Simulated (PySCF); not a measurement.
ClSi, charge +1, singlet, at a GFN2-xTB geometry (a state made from the parent by changing its charge); PBE0/cc-pVDZ, IEF-PCM(water) in PySCF.

Starting point, a job that works:

PySCF was given this input:
```python
from pyscf import gto, scf, dft, solvent

mol = gto.Mole()
mol.atom = '''
    Si   -0.00000000   -0.00000000   -1.05277732
    Cl    0.00000000    0.00000000    0.86699308
'''
mol.basis = 'cc-pvdz'
mol.charge = 1
mol.verbose = 3
mol.build()

mf = dft.RKS(mol)
mf.xc = 'pbe0'
mf = mf.PCM()
mf.with_solvent.method = 'IEF-PCM'
mf.with_solvent.eps = 78.3553
mf.kernel()
```

It converges to -749.21349 Eh.

Edit:
```diff
 mf.with_solvent.method = 'IEF-PCM'
-mf.with_solvent.eps = 78.3553
+mf.with_solvent.eps = 1.78
 mf.kernel()
```

Q: What does the program do after this edit?

A: The optical dielectric constant of water was typed for the static one. The run ends without an error, but with the wrong result: -749.15866 Eh against -749.21349 Eh for the correct input (34.41 kcal/mol).

Edit:
```diff
 mf = mf.PCM()
-mf.with_solvent.method = 'IEF-PCM'
+mf.with_solvent.method = 'IEFPCM-SMD'
 mf.with_solvent.eps = 78.3553
```

Q: What happens when this is run?

A: The model's name is misspelt. The run stops with an error: `RuntimeError: Unknown implicit solvent model: IEFPCM-SMD`.
